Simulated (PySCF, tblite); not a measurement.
A set of runs on `C=C[C@@H]1BCSBO1`; the geometry of each is named by its level. Settings lines and outputs come from a driver script.

Species: C₄H₈B₂OS.
SMILES with atom numbers: `[CH2:1]=[CH:2][C@@H:3]1[BH:4][CH2:5][S:6][BH:7][O:8]1` (hydrogens: H9, H10 on C1; H11 on C2; H12 on C3; H13 on B4; H14, H15 on C5; H16 on B7)

Step 1: GFN2-xTB geometry optimisation, gas phase (tblite 0.8.0) (from a force-field or distance-geometry start)
```json
{"job": {"kind": "relax", "xc": "GFN2-xTB", "basis": "xTB"}, "charge": 0, "multiplicity": 1}
```
```
step      E/eV     max force
  0    -608.77163    3.389
  1    -609.05693    1.911
  2    -609.12125    2.496
...
156    -610.65328    0.022
157    -610.65335    0.018
158    -610.65338    0.013
159    -610.65340    0.013
160    -610.65342    0.008
```

Energy lowered by 43.4 kcal/mol over 160 steps; largest atomic force 0.008 eV/Å at the end. «max force» is the largest atomic force in eV/Å.

Hardware: Arm Neoverse V1, one thread (shared host).

Step 2: GFN2-xTB harmonic vibrations, gas phase (tblite 0.8.0) (on the GFN2-xTB geometry)
```json
{"job": {"kind": "ir", "xc": "GFN2-xTB", "basis": "xTB"}, "charge": 0, "multiplicity": 1}
```
```
(table of modes left out)
```

42 modes from 43 to 3131 cm⁻¹ (unscaled, harmonic); zero-point energy 72.7 kcal/mol; all wavenumbers are real at this level.

Hardware: one thread, Arm Neoverse V1 (aarch64), no GPU, on a shared host.

Step 3: TDDFT PBE0/def2-SVPD, vertical, gas phase, core orbitals frozen in the response (PySCF 2.14.0, density-fitted response routines) (on the GFN2-xTB geometry)
```json
{"job": {"kind": "uv", "xc": "PBE0", "basis": "def2-SVPD", "nstates": 8, "ntriplets": 3}, "charge": 0, "multiplicity": 1}
```
```
...
Static polarisability (au): isotropic 94.443, principal 82.619 99.321 101.388
Singlet excitations
state   eV       nm        f      main configurations
  1   4.2563    291.3   0.00252   H->L 0.99
  2   4.6597    266.1   0.04401   H-1->L 0.93
  3   5.4715    226.6   0.02131   H-2->L 0.77, H-3->L 0.18
  4   5.7640    215.1   0.03331   H-3->L 0.77, H-2->L 0.17
  5   6.0799    203.9   0.00741   H->L+1 0.71, H->L+4 0.21
  6   6.4279    192.9   0.00233   H-4->L 0.49, H-1->L+1 0.18
  7   6.4658    191.8   0.06771   H->L+2 0.85
  8   6.5184    190.2   0.02429   H->L+3 0.26, H-4->L 0.18, H-1->L+2 0.13
Triplet excitations (Tamm-Dancoff, eV): 3.7429 4.1261 4.8180
```

HOMO -7.13 eV, LUMO -1.74 eV; lowest singlet 4.26 eV; lowest triplet 3.74 eV (Tamm–Dancoff); mean polarisability 94.4 au.

On Arm Neoverse V1, one thread, shared host with 32 logical CPUs at a one-minute load of 29, this took 64 s (with the writing of density and orbital grids) and 0.94 GiB of memory at its peak.

Geometry of the electronic-property runs (GFN2-xTB):
```
atom  x, y, z in Å
C1     0.9754   -1.8555   -0.4726
C2     1.0738   -1.0856    0.5967
C3     0.8725    0.4181    0.5984
B4    -0.5875    0.5108    1.1984
C5    -1.8437    0.6441    0.2854
S6    -1.5813    1.0563   -1.4977
B7     0.2045    1.2381   -1.6272
O8     1.0970    0.9763   -0.6881
H9     0.7573   -1.4502   -1.4470
H10    1.1352   -2.9185   -0.4189
H11    1.2991   -1.5000    1.5689
H12    1.6480    0.8527    1.2430
H13   -0.7319    0.3852    2.3522
H14   -2.5431    1.3962    0.6565
H15   -2.3982   -0.2991    0.2874
H16    0.6154    1.6399   -2.6469
```

 (This holds for the electronic-property runs.)

One conformer stands for the species.
